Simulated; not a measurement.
Computed with an electronic-structure code on PBE0-D4/def2-TZVP structures; ΔE is electronic, products minus reactants. CCSD(T)/CBS adds triple-zeta CCSD(T) − MP2 to the extrapolated MP2 energy (def2 sets, frozen cores). This one scheme is used for every species. Functionals use def2-TZVPP. One conformer a species, not always the lowest.

`BC(F)F` + `O=CO` → `BC(F)OC=O` + H–F  (substitution at a C–F bond)

| level | ΔE (kJ/mol) | difference from CCSD(T)/CBS |
| --- | --- | --- |
| PBE-D4 | 2.1 | 9.4 |
| r2SCAN-D4 | 3.2 | 10.5 |
| ωB97X-V | 4.3 | 11.6 |
| B2PLYP | 3.7 | 11.0 |
| HF/def2-TZVPP | 15.0 | 22.3 |
| CCSD/def2-TZVPP | -1.3 | 6.0 |
| CCSD(T)/def2-TZVPP | -4.4 | 2.9 |
| MP2/def2-QZVPP | -10.4 | -3.1 |
| SCS-MP2/def2-QZVPP | -4.7 | 2.6 |
| CCSD/CBS(def2) | -4.3 | 3.0 |
| CCSD(T)/CBS | -7.3 | 0 |

Largest T1 diagnostic among the species: 0.016.

The D4 term adds −7.2 kJ/mol with B3LYP and −4.1 kJ/mol with PBE0; it sums over pairs of atoms, weighted by their polarisabilities, and B3LYP, whose exchange is more repulsive, gets the larger term. In def2-TZVPP, CCSD(T) changes the Hartree–Fock value by −19.4 kJ/mol (the triples alone add −3.0 kJ/mol) and MP2 changes it by −23.5 kJ/mol.

B3LYP here is the variant with VWN-RPA as its local correlation; programs differ in this.

CCSD(T)/CBS has its own doubt, a few kJ/mol and more with outer-core shells, so smaller differences from it don't rank the levels.

Wall-clock times of runs on species here (2 to 10 atoms): PBE-D4/def2-TZVPP single point (4 runs), 0.2 to 1.9 s each on 2 to 4 threads; CCSD(T)/def2-QZVPP single point (2 runs), 0.75 s to 8 min each on 2 threads. They ran on various AMD EPYC, Arm Neoverse and Intel Xeon processors (where recorded). Some hosts were shared, and the program was a development build.
